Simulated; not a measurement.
U+, 91 electrons, occupied as [Rn] 5f3 7s2.

Method: scalar-relativistic Kohn-Sham, PBE, spin-polarised, spherical densities, finite nucleus; open shells are filled with parallel spins first (spin-orbit coupling, left out, can overturn this in heavy ions); Fermi nuclear charge, rms radius 5.8571 fm; computed with a radial shooting solver on a logarithmic mesh with Libxc functionals.

Energy parts (hartree):
total: -27961.2405
kinetic: 32836.7442
electron-nucleus: -70712.7117
Hartree: 10386.1795
exchange-correlation: -471.4525

Orbitals (lengths in bohr, moments of r in powers of bohr; <r^-3> diverges for s and p1/2; r(max) is where P^2 peaks):
| orbital | occ. | eigenvalue (hartree) | <r^4> | <r^-3> | <r> | r(max) |
|---|---|---|---|---|---|---|
| 1s up | 1 | -4260.234 | 1.961e-07 | - | 0.01366 | 0.008131 |
| 1s down | 1 | -4260.234 | 1.961e-07 | - | 0.01366 | 0.008131 |
| 2s up | 1 | -796.8871 | 0.00002685 | - | 0.05733 | 0.04832 |
| 2s down | 1 | -796.8870 | 0.00002685 | - | 0.05733 | 0.04832 |
| 2p up | 3 | -662.6218 | 0.00002441 | 47490 | 0.05340 | 0.04127 |
| 2p down | 3 | -662.6217 | 0.00002441 | 47490 | 0.05340 | 0.04127 |
| 3s up | 1 | -201.4212 | 0.0009469 | - | 0.1479 | 0.1367 |
| 3s down | 1 | -201.4117 | 0.0009469 | - | 0.1479 | 0.1367 |
| 3p up | 3 | -164.1223 | 0.001128 | 11520 | 0.1521 | 0.1395 |
| 3p down | 3 | -164.1125 | 0.001128 | 11520 | 0.1521 | 0.1395 |
| 3d up | 5 | -131.6325 | 0.0008712 | 1281 | 0.1383 | 0.1140 |
| 3d down | 5 | -131.6249 | 0.0008711 | 1281 | 0.1383 | 0.1140 |
| 4s up | 1 | -51.52601 | 0.01915 | - | 0.3203 | 0.3045 |
| 4s down | 1 | -51.51976 | 0.01915 | - | 0.3203 | 0.3045 |
| 4p up | 3 | -39.33283 | 0.02658 | 3027 | 0.3449 | 0.3254 |
| 4p down | 3 | -39.32768 | 0.02657 | 3027 | 0.3449 | 0.3254 |
| 4d up | 5 | -27.02008 | 0.03346 | 306.7 | 0.3580 | 0.3285 |
| 4d down | 5 | -27.01449 | 0.03344 | 306.6 | 0.3580 | 0.3285 |
| 4f up | 7 | -13.97068 | 0.03876 | 68.45 | 0.3546 | 0.2855 |
| 4f down | 7 | -13.96162 | 0.03868 | 68.44 | 0.3546 | 0.2855 |
| 5s up | 1 | -11.66435 | 0.3481 | - | 0.6679 | 0.6336 |
| 5s down | 1 | -11.63249 | 0.3460 | - | 0.6670 | 0.6332 |
| 5p up | 3 | -7.90260 | 0.5749 | 712.1 | 0.7520 | 0.7041 |
| 5p down | 3 | -7.85919 | 0.5706 | 716.1 | 0.7506 | 0.7033 |
| 5d up | 5 | -3.93186 | 1.193 | 58.54 | 0.8844 | 0.7972 |
| 5d down | 5 | -3.87551 | 1.185 | 59.01 | 0.8824 | 0.7955 |
| 5f up | 3 | -0.41743 | 14.68 | 5.565 | 1.444 | 1.062 |
| 5f down | 0 | -0.35791 | 17.80 | 5.439 | 1.482 | 1.060 |
| 6s up | 1 | -2.05512 | 8.250 | - | 1.467 | 1.349 |
| 6s down | 1 | -1.99212 | 8.445 | - | 1.474 | 1.351 |
| 6p up | 3 | -1.14393 | 19.62 | 117.3 | 1.799 | 1.607 |
| 6p down | 3 | -1.09456 | 20.62 | 113.6 | 1.817 | 1.615 |
| 7s up | 1 | -0.36880 | 328.9 | - | 3.667 | 3.278 |
| 7s down | 1 | -0.35789 | 352.3 | - | 3.730 | 3.332 |

The highest occupied level is 7s down at -9.739 eV. The configuration is held as typed, so some empty levels lie below it. The electron density at the nucleus is 6.766e+06 e/bohr^3 (large components only). For comparison, the ionisation energy in NIST's Atomic Spectra Database is 11.6 eV (measured). In exact Kohn-Sham theory the highest level is minus the ionisation energy, but local and semilocal functionals leave it too shallow, through self-interaction and a potential that decays too fast; potentials with the right tail come closer.

The calculation behind this took 0.44 s of wall time on one thread (processor not recorded).
